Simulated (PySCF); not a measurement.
Symmetry of computed structures. Computed with PBE0-D3(BJ)/def2-SVP geometry optimisation, gas phase in PySCF 2.14.0. The symmetry is that of the one conformer found, every atom within 0.08 Å of its image; none is proved a minimum here.

Task: `[CH3:1][S:2][BH:3][Br:4]` with C1–S2–B3–Br4 0°, H–C1–S2–B3 61° (nearest H): symmetry, top, dipole?

Result: Cs; near-prolate asymmetric top; symmetry number 1; 2 operations, which sort the 8 atoms into 7 sets; dipole 1.64 D, in the ab plane, which is the mirror; A, B, C = 8892, 1681, 1427 MHz; heavy atoms equivalent by symmetry: none.

Task: What symmetry has `[O:1]=[C:2]1[CH:3]=[CH:4][C@H:5]([C:6]([F:7])=[C:8]([F:9])[F:10])[CH2:11][CH2:12]1` with C4–C5–C6–F7 -61°, O1–C2–C3–C4 -179°, C3–C4–C5–C6 145°, C4–C5–C11–C12 -48°, C5–C11–C12–C2 55°?

Result: C1; near-prolate asymmetric top; symmetry number 1; this conformer is chiral (no improper operation); dipole 2.44 D; A, B, C = 2387, 445.3, 432.0 MHz.

Task: Point group, rotor type and polarity of `[F:1][C@H:2]1[CH2:3][O:4][B:5]([Br:6])[O:7]1` with F1–C2–C3–O4 102°, C2–C3–O4–B5 10°, C3–O4–B5–Br6 177°, O4–B5–O7–C2 -8°?

Result: C1; near-prolate asymmetric top; symmetry number 1; this conformer is chiral (no improper operation); dipole 2.93 D; A, B, C = 5036, 878.3, 794.5 MHz.

Task: What symmetry has cyclopropylisocyanide (`C1CC1[N+]#[C-]`)?

Result: Cs; near-prolate asymmetric top; symmetry number 1; 2 operations, which sort the 10 atoms into 7 sets; dipole 4.00 D, in the ac plane, which is the mirror; A, B, C = 16075, 3721, 3504 MHz.

Timing: 4 timed runs behind this (PBE0-D3(BJ)/def2-SVP geometry optimisation; inputs of 8 to 19 atoms) took 19 s to 3 min of wall time each, on 1 to 2 threads of Arm Neoverse V2 or Intel Xeon Platinum 8488C. The hosts were shared, so the times are rough.
